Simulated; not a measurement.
All-electron atom: Ds in [Rn] 5f14 6d8 7s1 7d1 (a chosen configuration; the ground configuration is not known). Method: scalar-relativistic Kohn-Sham, PBE, spin-polarised, spherical densities, finite nucleus; open shells are filled with parallel spins first (spin-orbit coupling, left out, can overturn this in heavy ions); Fermi nuclear charge, rms radius 6.05 fm (estimated from 0.836 A^(1/3) + 0.57 fm); computed with a radial shooting solver on a logarithmic mesh with Libxc functionals.

Normalised radial functions P(r) = r R(r), r in bohr:

```
   r/bohr * 7s up (the largest magnitude, 0.745, reaches the edge; | marks zero)
0.0006515                             |*
0.0009338                             | *
 0.001328                             | *
 0.001888                             | *
 0.002706                             | *
 0.003848                             | *
 0.005471                             | *
 0.007842                             |*
  0.01115                             *
  0.01586                           * |
  0.02255                          *  |
  0.03232                          *  |
  0.04595                             *
  0.06534                             |   *
  0.09365                             |   *
   0.1332                           * |
   0.1893                      *      |
   0.2714                             |*
   0.3859                             |        *
   0.5487                           * |
   0.7865               *             |
    1.118                           * |
     1.59                             |                   *
    2.279                             |                          *
    3.241                             |                 *
    4.608                             |     *
    6.605                             |*
    9.391                             *
    13.35                             *
    19.14                             *
    27.22                             *
```

7s up: eigenvalue -13.999 eV, 6 radial nodes at r = 0.0106, 0.0462, 0.120, 0.260, 0.529, 1.15 bohr, <r> = 2.47 bohr, 90 % of the charge inside 3.57 bohr.

Time and hardware: the calculation behind this took 0.44 s of wall time on one thread (processor not recorded).
